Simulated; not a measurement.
Results of a calculation; reference values are marked as such.
All-electron atom: U3+ in [Rn] 5f1 6d2 (not the ground configuration).

Code: a radial shooting solver on a logarithmic mesh with Libxc functionals. Model: scalar-relativistic Kohn-Sham, revPBE, spin-polarised, spherical densities, point nucleus; open shells are filled with parallel spins first (spin-orbit coupling, left out, can overturn this in heavy ions).

Energy parts (eV):
total: -761316.53
kinetic: 896656.60
electron-nucleus: -1925509.66
Hartree: 280359.83
exchange-correlation: -12823.31

Orbitals (lengths in bohr, moments of r in powers of bohr; <r^-3> diverges for s and p1/2):
orbital  occ.  eigenvalue (eV)      <r^2>  <r^-3>       <r^4>
1s down     1        -116146.1  0.0002612       -   1.951e-07
1s up       1        -116146.1  0.0002612       -   1.951e-07
2s up       1        -21743.39   0.003904       -  0.00002674
2s down     1        -21743.34   0.003904       -  0.00002674
2p up       3        -18055.33   0.003497   47530  0.00002442
2p down     3        -18055.29   0.003497   47530  0.00002442
3s up       1        -5515.396    0.02501       -   0.0009437
3s down     1        -5515.276    0.02501       -   0.0009436
3p up       3        -4492.201    0.02686   11530    0.001128
3p down     3        -4492.074    0.02686   11530    0.001128
3d up       5        -3608.162    0.02237    1280   0.0008714
3d down     5        -3608.046    0.02237    1280   0.0008713
4s up       1        -1430.726     0.1155       -     0.01908
4s down     1        -1430.621     0.1155       -     0.01908
4p up       3        -1096.656     0.1350    3031     0.02657
4p down     3        -1096.567     0.1350    3031     0.02657
4d up       5        -761.5970     0.1474   306.7     0.03344
4d down     5        -761.4950     0.1474   306.7     0.03343
4f up       7        -406.5572     0.1472   68.47     0.03867
4f down     7        -406.4134     0.1471   68.48     0.03863
5s up       1        -343.8694     0.4958       -      0.3438
5s down     1        -343.3904     0.4953       -      0.3432
5p up       3        -240.5654     0.6297   718.3      0.5646
5p down     3        -239.9773     0.6289   719.6      0.5631
5d up       5        -131.7373     0.8709   59.75       1.139
5d down     5        -131.0325     0.8686   59.92       1.131
6s up       1         -77.3277      2.299       -       7.458
6s down     1         -76.1412      2.278       -       7.312
6p up       3         -51.0687      3.329   129.7       15.92
6p down     3         -49.5641      3.297   132.4       15.68
5f up       1         -33.3868      2.034   6.564       7.712
5f down     0         -32.3057      1.991   6.699       7.391
6d up       2         -25.7409      6.371   7.362       61.36
6d down     0         -24.0547      6.522   7.286       64.88
7s up       0         -23.9498      10.94       -       166.7
7s down     0         -22.6701      11.18       -       172.9
7p up       0         -17.5051      16.66   25.71       383.4

The highest occupied level is 6d up at -25.741 eV. The configuration is held as typed, so some empty levels lie below it. Summed over all electrons, <r^2> = 57.74 bohr^2, which gives a Langevin (diamagnetic) susceptibility term of -45.7 x 10^-6 cm^3/mol. The density falls to 0.001 e/bohr^3 at r = 3.92 bohr.

Run time: the calculation behind this took 0.32 s on one thread (processor not recorded).
